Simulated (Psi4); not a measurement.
C2H9AlN (SMILES [CH3][Al]([CH3])<-[NH3]), doublet, geometry from GFN2-xTB (such geometries of metal compounds can be far from the true shape) (the spin is typed, not shown lowest).

Input for Psi4:
```
memory 2 GB

molecule mol {
0 2
  Al    0.456125    0.144002    0.585534
  C     1.180404    1.024485   -1.104465
  H     2.003148    0.453344   -1.551946
  H     1.594081    2.014161   -0.884013
  H     0.442823    1.182060   -1.901811
  C    -1.480744    0.531590    1.089760
  H    -1.924994   -0.274222    1.686967
  H    -2.158878    0.700176    0.243398
  H    -1.551512    1.431537    1.709657
  N    -0.211727   -1.598558   -0.615870
  H    -0.843515   -1.166499   -1.285046
  H    -0.733139   -2.296221   -0.095604
  H     0.526492   -2.062913   -1.134221
}

set basis 3-21g
set reference uhf

energy('scf')
print_variables()
```

### Question
What does this run give for the dipole moment, <S^2>, number of basis functions, nuclear repulsion energy, total energy?

### Answer

| Item | Value |
|---|---|
| dipole moment | 4.84 D |
| <S^2> | 0.751 |
| number of basis functions | 58 |
| nuclear repulsion energy | 157.3748 Eh |
| total energy | -375.285972 Ha |

These values belong to the state on which the SCF converged, which isn't shown to be the lowest.
